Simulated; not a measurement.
Computed with an electronic-structure code on PBE0-D4/def2-TZVP structures; ΔE is electronic, products minus reactants. CCSD(T)/CBS adds triple-zeta CCSD(T) − MP2 to the extrapolated MP2 energy (def2 sets, frozen cores). This one scheme is used for every species, atoms too. DFT in def2-TZVPP. B3LYP here is the variant with VWN-RPA as its local correlation; programs differ in this. No spin–orbit coupling; open shells (•) take unrestricted orbitals. Spin–orbit coupling would lower the free atoms: a little for B, C, Si; strongly for Sn. Elements past krypton have def2 core potentials. Bonds to Sn are less sure, by a few kJ/mol each and by 10 to 20 or more in all where they break to atoms, as the def2 sets lack core-valence functions.

Consider the atomization: `[BH2][SnH]([CH3])[SiH3]` → B• + C• + 9 H• + Si• + Sn•.

`[BH2][SnH]([CH3])[SiH3]`:

```xyz
13

B    -0.200    2.347    0.064
Sn    0.586    0.276   -0.249
C    -0.312   -0.749   -1.914
Si    0.058   -1.078    1.879
H    -1.317    2.631   -0.252
H     0.463    3.181    0.605
H     2.289    0.244   -0.454
H     0.052   -1.776   -1.959
H    -1.396   -0.759   -1.799
H    -0.058   -0.242   -2.844
H     0.564   -2.471    1.742
H    -1.413   -1.139    2.098
H     0.683   -0.466    3.083
```

| level | ΔE (kJ/mol) | difference from CCSD(T)/CBS |
| --- | --- | --- |
| PBE-D4 | 3947.2 | -25.2 |
| PBE0-D4 | 3936.7 | -35.7 |
| B3LYP-D4 | 3959.6 | -12.8 |
| ωB97M-V | 3960.0 | -12.4 |
| PBE | 3921.0 | -51.4 |
| r2SCAN | 3955.1 | -17.3 |
| PBE0 | 3914.0 | -58.4 |
| B3LYP | 3917.2 | -55.2 |
| HF/def2-TZVPP | 3018.2 | -954.2 |
| CCSD(T)/def2-TZVPP | 3883.3 | -89.1 |
| CCSD(T)/CBS | 3972.4 | 0 |

Largest T1 diagnostic among the species: 0.014.

In def2-TZVPP, CCSD(T) changes the Hartree–Fock value by +865.2 kJ/mol (the triples alone add +38.2 kJ/mol) and MP2 changes it by +832.8 kJ/mol; breaking electron pairs costs correlation energy, which Hartree–Fock lacks. From PBE to PBE0 (25 % exact exchange), in def2-TZVPP and without D4, ΔE moves by −7.0 kJ/mol: exact exchange takes away binding that semilocal exchange gives to molecules.

For atomizations the MP2-based limit and the directly extrapolated one differ by several kJ/mol either way, and by 10 to 25 for some Ge, Se and Sn compounds, so smaller differences from it don't rank the levels.

Wall-clock times of runs on species here (13 atoms): PBE-D4/def2-TZVPP single point, 2.5 s; PBE0-D4/def2-TZVPP single point, 3.3 s; B3LYP-D4/def2-TZVPP single point, 5 s; wB97M-V/def2-TZVPP single point, 11 s; PBE0-D4/def2-TZVP relaxation, 21 s; CCSD(T)/def2-TZVPP single point, 2.7 min. They ran on 4 threads of Intel Xeon Platinum 8559C. The hosts were shared with other jobs. The program was a development build.
